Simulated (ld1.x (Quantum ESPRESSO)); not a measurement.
**Building the RRKJ potential for V (Z = 23) (PBEsol, scalar-relativistic).**

V (Z = 23), norm-conserving RRKJ (Kleinman–Bylander form), made with ld1.x (Quantum ESPRESSO) 7.5 (PBEsol, scalar-relativistic). Core [Ar], reference 3d3 4s2 4p0. Waves: 4s (bound): rc 2.90 bohr; 3d (bound): rc 2.40 bohr; 4p (bound, empty): rc 3.70 bohr. Local part: the p channel. Core correction: none.

All-electron outer shells of the reference configuration (PBEsol, scalar-relativistic, ld1.x):

```json
{"shell": "3s", "level (eV)": "-70.03", "outermost node (bohr)": "0.38", "outermost maximum (bohr)": "0.82"}
{"shell": "3p", "level (eV)": "-43.95", "outermost node (bohr)": "0.35", "outermost maximum (bohr)": "0.84"}
{"shell": "3d", "level (eV)": "-5.18", "outermost node (bohr)": "–", "outermost maximum (bohr)": "0.90"}
{"shell": "4s", "level (eV)": "-4.72", "outermost node (bohr)": "1.17", "outermost maximum (bohr)": "2.76"}
{"shell": "4p", "level (eV)": "-1.43", "outermost node (bohr)": "1.30", "outermost maximum (bohr)": "3.63"}
```

Problem. Does the generator finish with these settings?

Solution. No. ld1.x (Quantum ESPRESSO) 7.5 stopped with "compute_phi: phi has nodes before r_c": the RRKJ expansion in Bessel functions gave a pseudo-wave with a node inside its radius. Before that it printed "This function has    1 nodes for 0 < r <    2.899".

The calculation behind this lasted 0.08 s of wall time on one thread (processor not recorded).
